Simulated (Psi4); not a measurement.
Someone meant to run PBE0/def2-SVP (Psi4) on Ti (SMILES [Ti+]), charge +1, quartet.

The Psi4 input:
```
memory 2 GB

molecule mol {
1 4
Ti    0.000000    0.000000    0.000000

set {
  basis def2-svp
  reference uks
}

energy('pbe0')
print_variables()
```

Output, abridged:

```
Traceback (most recent call last):
  File "psi4", line 375, in <module>

  File "<string>", line 15
SyntaxError: '{' was never closed

!--------------------------------!
!                                !
!  '{' was never closed          !
!                                !
!--------------------------------!
```

Problem. What went wrong, and how is it mended?

Solution. The molecule block isn't closed. The program stops before any SCF cycle: `SyntaxError: '{' was never closed`. Mend: close it with }.
```diff
+}
```
The mended run converges to -848.79128 Eh.
